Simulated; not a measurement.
The manganese ion Mn6+, configuration [Ar] 4p1 (not the ground configuration). Calculated with a radial shooting solver on a logarithmic mesh with Libxc functionals: scalar-relativistic Kohn-Sham, r2SCAN, spin-polarised, spherical densities, finite nucleus; open shells are filled with parallel spins first; meta-GGA in the generalised Kohn-Sham scheme; Fermi nuclear charge, rms radius 3.7057 fm.

X-ray form factor f0, the Fourier transform of the density (f0(0) = 19):

sin(theta)/lambda (1/angstrom),f0 (electrons)
0.05,18.798
0.1,18.232
0.15,17.401
0.2,16.421
0.25,15.388
0.3,14.361
0.4,12.427
0.5,10.724
0.6,9.317
0.8,7.435
1,6.387
1.25,5.452
1.5,4.567
2,3.023

Cost: the calculation behind this took 0.18 s of wall time on one thread (processor not recorded).
